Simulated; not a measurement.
# Worked example: C3H7I + GeH3(NH2) → C3H9N + GeH3I

Species: C3H7I (2-iodopropane) `CC(C)I`, singlet; GeH3(NH2), singlet; C3H9N (isopropylamine) `CC(C)N`, singlet; GeH3I `[GeH3][I]`, singlet. The partners trade I for NH2: C–I and Ge–NH2 bonds give way to C–NH2 and Ge–I.

Shapes, held fixed at every level: PBE0-D4/def2-TZVP. Flexible molecules stand in one conformer, not always the lowest. Programs: an electronic-structure code. The zero-point and thermal change to 298 K, harmonic and unscaled (PBE0-D4/def2-TZVP), is +4.7 kJ/mol.

At CCSD(T)/def2-TZVPP; 1 Eh = 2625.50 kJ/mol:

| species | energy (Eh) |
| --- | --- |
| C3H7I | -415.460775 |
| GeH3(NH2) | -2133.280548 |
| C3H9N | -174.187936 |
| GeH3I | -2374.572634 |

Task: Work out ΔH(298 K) of the reaction at this level.

Result: 
1. Products less reactants: (-174.187936) + (-2374.572634) − [(-415.460775) + (-2133.280548)] = -0.019247 Eh = -50.5 kJ/mol.
2. With the thermal change: -50.5 + (+4.7) = -45.8 kJ/mol.

Other levels give -68.1 (HF/def2-TZVPP) to -42.1 kJ/mol (MP2/def2-TZVPP). No measured value is set beside it here. For atoms past krypton def2 sets carry core potentials with scalar relativity. Relativity is left out for Ge unless named. Correlated rows may include outer-core shells of Ge, I, which these sets cover unevenly.

Time and hardware: 24 timed runs behind this (inputs of 5 to 13 atoms) took 0.45 s to 2.6 min of wall time each (median 3.1 s), on 2 to 4 threads of Arm Neoverse V2 or Intel Xeon Platinum 8488C (where recorded). Some hosts were shared, and the program was a development build.
